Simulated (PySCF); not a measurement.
Run record: geometry optimisation, Mo(PH3)(CO)5 (`[O+]#[C-]->[Mo](<-[PH3])(<-[C-]#[O+])(<-[C-]#[O+])(<-[C-]#[O+])<-[C-]#[O+]`).

Method: PBE0-D3(BJ)/def2-SVP geometry optimisation, gas phase, def2 core potentials past Kr (PySCF 2.14.0). Start geometry: GFN2-xTB. The input is one job of a driver script: a line of settings, then coordinates in Å.

Input:
```
{"job": {"xc": "PBE0", "basis": "def2-SVP", "d3": "d3bj", "grid": 1, "maxiter": 30, "shake": 0.03, "kind": "geom"}, "charge": 0, "multiplicity": 1}
Mo     0.070130    -0.068320    -0.425250
P     -0.032760    -0.011900     1.977930
H      1.002090    -0.420550     2.725320
H     -0.829720    -0.744630     2.696760
H     -0.235320     1.122160     2.712960
C     -0.006060     0.010900    -2.403890
O      0.024840    -0.019790    -3.533580
C      2.027370     0.009040    -0.471770
O      3.111320    -0.004220    -0.437490
C     -1.971630     0.007670    -0.425970
O     -3.125930     0.003000    -0.474700
C      0.042580     1.982800    -0.445990
O     -0.047610     3.146700    -0.530730
C     -0.048960    -1.956330    -0.425960
O     -0.013110    -3.132640    -0.493660
```

Output:
```
step   0  E = -976.82326926  max force = 0.172258
step   1  E = -976.86660073  max force = 0.034571
step   2  E = -976.86954331  max force = 0.006965
step   3  E = -976.86987010  max force = 0.005955
step   4  E = -976.87024231  max force = 0.000955
step   5  E = -976.87027513  max force = 0.000780
step   6  E = -976.87029383  max force = 0.000433
step   7  E = -976.87029823  max force = 0.000245
optimisation converged
```

Energies in Eh; «max force» is the largest Cartesian gradient component in Eh/bohr.

Question: How much energy does the optimisation release, in kcal/mol?

Answer: E(step 0) − E(last step) = 0.047029 Eh, which is 29.5 kcal/mol.

Question: Give the first gradient maximum in eV/Å.

Answer: With 1 Eh/bohr = 51.422 eV/Å, 8.858 eV/Å.

In short: final energy -976.87030 Eh after 7 steps; dipole 4.03 D.

Question: How long does this job take on one thread of an Arm Neoverse V1, on a shared host? And the peak memory of the process?

Answer: About 4.5 min, with 1.0 GiB resident at the peak, the Python interpreter and its libraries included.
Labels such as C1 count atoms from 1, the log's own numbers from 0.
